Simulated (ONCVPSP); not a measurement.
**plutonium (Pu): ONCV pseudisation with LDA (Perdew-Wang 92), scalar-relativistic reference atom.**

- Element: plutonium (Pu)
- Generator: ONCVPSP 4.0.1
- Type: optimised norm-conserving Vanderbilt (ONCV)
- Functional: LDA (Perdew-Wang 92)
- Relativity: scalar-relativistic
- Frozen core: [Xe] 4f14 5d10
- Valence charge: 16
- Reference configuration: 5f6 6s2 6p6 7s1.5 (charge +0.5)
- Partial waves: 6s+7s: rc 2.60 bohr, ncon 4, nbas 7, qcut 3.7 1/bohr, 2 projectors; 6p: rc 2.30 bohr, ncon 4, nbas 8, qcut 7.3 1/bohr, 2 projectors, debl 1.3 Ha; d scattering state at 0.37 Ha: rc 2.30 bohr, ncon 3, nbas 6, qcut 4.7 1/bohr, 1 projector; 5f: rc 1.85 bohr, ncon 4, nbas 9, qcut 7.8 1/bohr, 2 projectors, debl 0.6 Ha
- Local potential: polynomial inside 1.70 bohr (lpopt 5, dvloc0 0 Ha)
- Core correction: none

In the d channel the program set the typed energies aside and used 0.050 Ha.

All-electron outer shells of the reference configuration (LDA (PZ), scalar-relativistic, ld1.x):

```json
{"shell": "6s", "level (eV)": "-52.25", "outermost node (bohr)": "0.75", "outermost maximum (bohr)": "1.29"}
{"shell": "6p", "level (eV)": "-25.54", "outermost node (bohr)": "0.85", "outermost maximum (bohr)": "1.56"}
{"shell": "7s", "level (eV)": "-6.56", "outermost node (bohr)": "1.69", "outermost maximum (bohr)": "3.34"}
{"shell": "5f", "level (eV)": "-5.10", "outermost node (bohr)": "0.42", "outermost maximum (bohr)": "0.99"}
```

Estimate the cutoffs (Ha) at which the residual kinetic energy of the hardest occupied pseudo-wave falls to 1 and 0.1 mHa per electron.

29 Ha and 66 Ha.

Does the potential have ghost states?

No bound ghost flagged; GHOST(+) flagged for s at 29.8 eV, p at 169.7 eV.

Which valence shell sets the plane-wave cutoff?

5f: 29 Ha for 1 mHa per electron, against 14 Ha for 6p.

Tests: 5f6 6s2 6p6 7s2; 5f6 6s2 6p6 7s1; 5f6 6s2 6p6 7s0; 5f7 6s2 6p6 7s0. Which has the largest error in its energy relative to the reference configuration, and how large is it?

5f6 6s2 6p6 7s0, with -10 meV (all-electron minus pseudo) on +15.91 eV.

The ONCVPSP run behind this took 5.7 s of wall time on one thread (processor not recorded).
